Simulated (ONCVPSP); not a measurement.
**LDA (Perdew-Wang 92) ONCV dataset for antimony, scalar-relativistic all-electron reference.**

* Element: Sb
* Generator: ONCVPSP 4.0.1
* Type: optimised norm-conserving Vanderbilt (ONCV)
* Functional: LDA (Perdew-Wang 92)
* Relativity: scalar-relativistic
* Frozen core: [Kr]
* Valence charge: 15
* Reference configuration: 4d10 5s2 5p3
* Partial waves: 5s: rc 1.90 bohr, ncon 5, nbas 10, qcut 4.1 1/bohr, 2 projectors, debl 3.2 Ha; 5p: rc 2.00 bohr, ncon 4, nbas 8, qcut 4.2 1/bohr, 2 projectors, debl 0.6 Ha; 4d: rc 0.90 bohr, ncon 4, nbas 9, qcut 9 1/bohr, 2 projectors, debl 2.5 Ha
* Local potential: polynomial inside 0.80 bohr (lpopt 5, dvloc0 4 Ha)
* Core correction: polynomial model core, fcfact 0.55

All-electron outer shells of the reference configuration (LDA (PZ), scalar-relativistic, ld1.x):

| shell | level (eV) | outermost node (bohr) | outermost maximum (bohr) |
| --- | --- | --- | --- |
| 4s | -148.49 | 0.39 | 0.73 |
| 4p | -101.60 | 0.39 | 0.76 |
| 4d | -33.55 | 0.38 | 0.84 |
| 5s | -13.09 | 0.95 | 1.88 |
| 5p | -5.00 | 1.04 | 2.32 |

(1) Does this generation succeed?

Results:

(1) No. ONCVPSP 4.0.1 stopped with "ERROR pspot: first pseudo wave function has node, program will stop": the optimised pseudo-wave of the first projector has a node, so the radial equation cannot be inverted for a potential. It happened in the s channel.

The ONCVPSP run behind this lasted 0.66 s of wall time on one thread (processor not recorded).
